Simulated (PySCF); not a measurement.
Computed with B3LYP-D3(BJ)/def2-TZVP (PySCF). Gas-phase values, no solvent. B3LYP has the VWN-RPA correlation part, as in Gaussian. 

Reference species (SMILES): `C=C=C=CC` (neutral, multiplicity 1).

| Property | Result |
|---|---|
| HOMO–LUMO gap | 4.98 eV |
| dipole moment | 0.78 D |
| HOMO | -6.50 eV |

Changed species: `C#CC(=C)C`.

### Question
Give the shifts of the HOMO–LUMO gap, dipole moment and HOMO.

### Answer
the HOMO–LUMO gap rises by 0.84 eV, to 5.82 eV; the dipole moment drops by 0.24 D, to 0.54 D; the HOMO drops by 0.29 eV, to -6.79 eV.
